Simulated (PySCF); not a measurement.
Match the calculated data to a structure.

All candidates are C5H8O3.

- 1H NMR: chemical shifts (computed TMS as zero) by class: 6.70 (1 H), 4.04 (1 H), 3.69 (3 H), 1.29 (3 H) ppm [GIAO PBE0/pcSseg-1]
- UV, first state: lowest singlet excitation: 2.43 eV (509 nm, f = 0.000) [TDDFT B3LYP/def2-SVPD]
- Dipole: 0.96 D [B3LYP/def2-SVPD]
- NMR, other nuclei: isotropic shieldings of nuclei other than C and H, by class: -226 (1 O), 249 (1 O), 326 (1 O) ppm [GIAO PBE0/pcSseg-1]
- Rotational structure: rotational constants A, B, C: 3.709, 1.211, 1.092 GHz [GFN2-xTB]
- 13C NMR: chemical shifts (computed TMS as zero) by class: 254.8 (1 C), 106.1 (1 C), 79.4 (1 C), 58.1 (1 C), 21.2 (1 C) ppm [GIAO PBE0/pcSseg-1]

Electronic properties: PySCF, gas phase, density fitting. Levels stand in brackets. One conformer (not necessarily the lowest) at the GFN2-xTB geometry, without solvent, vibrations or thermal averaging. NMR values are class means; diastereotopic atoms form classes of their own.

Question: Which candidate is it?
A. `C[C@H](O)/C=C\OC=O`
B. `CO[C@@H](C)OC=C=O`
C. `O=C1C[C@H](CCO)O1`
D. `C[C@H](C=O)COC=O`
E. `C[C@H](O)/C=C/OC=O`

Answer: B. It is `CO[C@@H](C)OC=C=O`. Numbering: `[CH3:1][O:2][C@@H:3]([CH3:4])[O:5][CH:6]=[C:7]=[O:8]`. Its formula, C5H8O3, gives 2 degrees of unsaturation: 0 rings and 2 π bonds in the structure found. 5 carbons fall into 5 classes; from least to most shielded: central carbon of a ketene [C7] (254.8 ppm), sp3 carbon bearing two oxygens [C3] (106.1 ppm), outer carbon of cumulated double bonds [C6] (79.4 ppm), methoxy carbon [C1] (58.1 ppm), methyl carbon [C4] (21.2 ppm). Hydrogen classes from least to most shielded: 1 H on an outer carbon of cumulated double bonds, C6 (6.70 ppm), 1 H on an sp3 carbon bearing two oxygens, C3 (4.04 ppm), 3 H on a methoxy carbon, C1 (3.69 ppm, a mean of values up to 1.0 ppm apart in this geometry), 3 H on a methyl carbon, C4 (1.29 ppm). The other shieldings belong to: -226 ppm, oxygen bonded to C [O8]; 249 ppm, ether oxygen [O2]; 326 ppm, ether oxygen [O5]. S1 is mainly HOMO→LUMO (weight 0.99); the largest Löwdin shares of the orbital it empties are 0.27 on the outer carbon of cumulated double bonds, 0.25 on an ether oxygen, 0.21 on the oxygen bonded to C and 0.21 on the central carbon of a ketene, of the orbital it fills 0.38 on the central carbon of a ketene, 0.32 on the oxygen bonded to C, 0.13 on the outer carbon of cumulated double bonds and 0.07 on an ether oxygen. The optimised geometry has point group C1 and is an asymmetric top.

The others, at the same levels:
- `O=C1C[C@H](CCO)O1` fails: its computed lowest singlet excitation is 5.91 eV (210 nm, f = 0.000) (against 2.43 eV), rotational constant A is 6.146 GHz (against 3.709 GHz) and smallest rotational constant is 0.900 GHz (against 1.092 GHz).
- `C[C@H](O)/C=C\OC=O` fails: its computed 13C shifts are 165.4 (1 C), 141.5 (1 C), 138.6 (1 C), 64.9 (1 C), 24.3 (1 C) ppm, 1H shifts are 8.19 (1 H), 6.29 (1 H), 5.70 (1 H), 4.27 (1 H), 3.75 (1 H), 1.29 (3 H) ppm and rotational constant A is 3.459 GHz (against 3.709 GHz).
- `C[C@H](O)/C=C/OC=O` fails: its computed 13C shifts are 161.8 (1 C), 140.8 (1 C), 128.9 (1 C), 71.5 (1 C), 25.8 (1 C) ppm, 1H shifts are 8.02 (1 H), 7.95 (1 H), 5.87 (1 H), 4.45 (1 H), 1.39 (3 H), 0.82 (1 H) ppm and lowest singlet excitation is 5.66 eV (219 nm, f = 0.011) (against 2.43 eV).
- `C[C@H](C=O)COC=O` fails: its computed 13C shifts are 207.6 (1 C), 166.1 (1 C), 68.2 (1 C), 48.7 (1 C), 12.9 (1 C) ppm, 1H shifts are 9.94 (1 H), 8.09 (1 H), 5.41 (1 H), 3.63 (1 H), 3.07 (1 H), 1.24 (3 H) ppm and rotational constant A is 3.369 GHz (against 3.709 GHz).

Each candidate is one conformer, not necessarily the lowest. Dipoles, sizes and rotational constants follow the conformer. The torsions of the flexible species, by atom-mapped SMILES:
- `[CH3:1][O:2][C@@H:3]([CH3:4])[O:5][CH:6]=[C:7]=[O:8]`: C1–O2–C3–C4 174°, O2–C3–O5–C6 163°, C3–O5–C6–C7 -4°
- `[O:1]=[C:2]1[CH2:3][C@H:4]([CH2:5][CH2:6][OH:7])[O:8]1`: C3–C4–C5–C6 -169°, C4–C5–C6–O7 -178°, H–O7–C6–C5 -63°
- `[CH3:1][C@H:2]([OH:3])/[CH:4]=[CH:5]\[O:6][CH:7]=[O:8]`: C1–C2–C4–C5 -141°, C4–C5–O6–C7 -58°, C5–O6–C7–O8 -2°, H–O3–C2–C1 176°
- `[CH3:1][C@H:2]([OH:3])/[CH:4]=[CH:5]/[O:6][CH:7]=[O:8]`: C1–C2–C4–C5 -117°, C4–C5–O6–C7 -178°, C5–O6–C7–O8 0°, H–O3–C2–C1 -178°
- `[CH3:1][C@H:2]([CH:3]=[O:4])[CH2:5][O:6][CH:7]=[O:8]`: C1–C2–C3–O4 -127°, C1–C2–C5–O6 -64°, C2–C5–O6–C7 -77°, C5–O6–C7–O8 1°

Wall-clock times with 16 atoms in the input: PBE0/pcSseg-1 NMR shielding (4 runs), 34 to 45 s each; TDDFT B3LYP/def2-SVPD (3 runs), 69 to 72 s each; TDDFT PBE0/def2-SVPD, 89 s. They ran on one thread of Arm Neoverse N1 (where recorded). The times give a sense of scale, and aren't a controlled comparison. Some hosts were shared with other jobs, which can slow a run.
